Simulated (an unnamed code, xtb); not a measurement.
One start, two levels: Ge2H9Si2 (charge +1), drawn as [SiH3][SiH2][GeH2][GeH2+].

```xyz
13

Si     1.0834    -1.1213     0.0374
Ge     0.5753     0.5826    -1.4064
Ge    -1.0154     2.0929    -0.4129
Si    -0.3749    -1.1638     1.7044
H      2.4643    -1.0016     0.5305
H      1.0004    -2.4266    -0.6555
H      1.8752     1.3720    -1.7454
H      0.0306    -0.0060    -2.7442
H     -1.0174     3.5538    -1.1129
H     -2.5527     1.5807    -0.5174
H     -1.3555    -2.2419     1.5862
H     -1.0971     0.1180     1.7767
H      0.3838    -1.3388     2.9593
```
Charge +1, spin multiplicity 1.

With GFN2-xTB as run in xtb the first stationary point (minimum) lies 28.6 kcal/mol below the start; the intended bonds are there; point group C1.

Q: What does PBE0/def2-TZVP, restricted as run in the unnamed code give from the same start?

A: A different structure: the first stationary point (minimum) lies 45.8 kcal/mol below the start; it rearranges (formed Ge3–H12); point group C1.
Distances (Å): Si1–Ge2 2.392, Si1–Si4 2.346, Si1–H5 1.481, Si1–H6 1.480, Ge2–Ge3 2.454, Ge2–H7 1.528, Ge2–H8 1.529, Ge3–H9 1.532, Ge3–H10 1.531, Ge3–H12 1.751, Si4–H11 1.481, Si4–H12 1.616, Si4–H13 1.480; angles (°): Ge2–Si1–Si4 94.8, Ge2–Si1–H5 110.5, Ge2–Si1–H6 115.7, Si4–Si1–H5 109.1, Si4–Si1–H6 111.4, H5–Si1–H6 113.7, Si1–Ge2–Ge3 95.3, Si1–Ge2–H7 116.9, Si1–Ge2–H8 114.7, Ge3–Ge2–H7 107.3, Ge3–Ge2–H8 106.5, H7–Ge2–H8 113.5, Ge2–Ge3–H9 120.1, Ge2–Ge3–H10 123.4 (the first ones only).  Bonds are judged by distance (1.2 times the sum of covalent radii, 1.32 for bridging hydrogen, 1.5 where pieces are held stiffly; atoms across a flat four-ring of two O, N, S or halogen bridges, and doubly bridged s-block atoms, are not joined).
